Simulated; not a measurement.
Polarisabilities and homonuclear dispersion coefficients (atomic units). Code: a radial shooting solver on a logarithmic mesh with Libxc functionals. Model: scalar-relativistic Kohn-Sham, LDA (Slater exchange, VWN5 correlation), spin-polarised, spherical densities, finite nucleus; open shells are filled with parallel spins first (spin-orbit coupling, left out, can overturn this in heavy ions); Fermi nuclear charge, rms radius of each element as measured or else 0.836 A^(1/3) + 0.57 fm. Response by self-consistent Sternheimer equations with the Hartree and adiabatic LDA kernel, the relativistic mass of each level held fixed and spin-orbit coupling left out. For heavy and open-shell atoms this level of theory can miss by tens of per cent. "Uncoupled" leaves out the induced potential. Quadrupole and octupole values are given only where no p, d or f shell is open.

species  configuration  alpha1 (bohr^3)  alpha1, uncoupled     C6  recommended alpha1
Es       [Rn] 5f11 7s2            113.6              205.4   1596          118 +/- 20
Es+      [Rn] 5f11 7s1            47.01              78.83  411.1                   -
Es2+         [Rn] 5f11            10.53              26.27  75.38                   -
Es3+         [Rn] 5f10            7.254              15.93  51.42                   -
Es4+          [Rn] 5f9            5.621              11.41  37.81                   -
Es5+          [Rn] 5f8            4.596              8.843  28.98                   -
Es6+          [Rn] 5f7            3.878              7.174  22.84                   -

Recommended values: Schwerdtfeger and Nagle, table of static dipole polarisabilities (2023 update), measured or computed.

Timing: 7 timed runs behind this took 4.4 to 5 s of wall time each (median 4.6 s), on one thread (processor not recorded).
